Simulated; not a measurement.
Basis sets compared for Ga(CNMe)H3 (C2H6GaN). Total charge 0; singlet. Geometry r2SCAN-D4/def2-SVP. The program on 4 threads of Arm Neoverse V2 on a shared host; times are rough, and most runs start from earlier orbitals.

| atom | x (Å) | y (Å) | z (Å) |
| --- | --- | --- | --- |
| Ga1 | 0.9709 | -1.9926 | 1.0158 |
| C2 | 0.1374 | -0.2840 | 0.1383 |
| N3 | -0.3273 | 0.6724 | -0.3432 |
| C4 | -0.8893 | 1.8252 | -0.9302 |
| H5 | -1.6076 | 1.5312 | -1.7093 |
| H6 | -0.0941 | 2.4361 | -1.3816 |
| H7 | -1.4089 | 2.4162 | -0.1621 |
| H8 | 1.9165 | -1.3014 | 2.0674 |
| H9 | 1.6454 | -2.6344 | -0.2531 |
| H10 | -0.3430 | -2.6687 | 1.5580 |

The 6-31G sets use Cartesian d functions.

Binding counts from free atoms (Ga doublet, C triplet, N quartet, H doublet) in the same basis, without a counterpoise term.

```csv
level,functions,energy (Eh),HOMO (eV),LUMO (eV),binding per atom (eV),wall time
HF/STO-3G,39,-2032.8677,-5.67,7.03,–,0.15 s
HF/6-31G,68,-2056.4815,-10.32,3.27,2.33,0.3 s
HF/def2-TZVP,177,-2056.9250,-10.41,2.77,2.49,0.95 s
PBE-D4/def2-SVP,104,-2058.5551,-6.11,-1.75,3.61,0.7 s
PBE-D4/def2-TZVP,177,-2058.9513,-6.19,-1.82,3.58,1.3 s
r2SCAN-D4/def2-TZVP,177,-2059.3256,-6.49,-1.63,3.51,2.7 s
PBE0-D4/def2-SVP,104,-2058.6079,-7.32,-0.75,3.54,1 s
PBE0-D4/def2-TZVP (with forces),177,-2059.0008,-7.39,-0.82,3.50,2.6 s
```

**Question.** Estimate the rows for PBE-D4/def2-TZVPD, r2SCAN-D4/def2-TZVPD, PBE0-D4/def2-TZVPD.

**Answer.** 
```csv
level,functions,energy (Eh),HOMO (eV),LUMO (eV),binding per atom (eV),wall time
PBE-D4/def2-TZVPD,219,-2058.9521,-6.21,-1.85,3.58,1.9 s
r2SCAN-D4/def2-TZVPD,219,-2059.3263,-6.49,-1.64,3.51,3.8 s
PBE0-D4/def2-TZVPD,219,-2059.0015,-7.39,-0.85,3.51,2.6 s
```
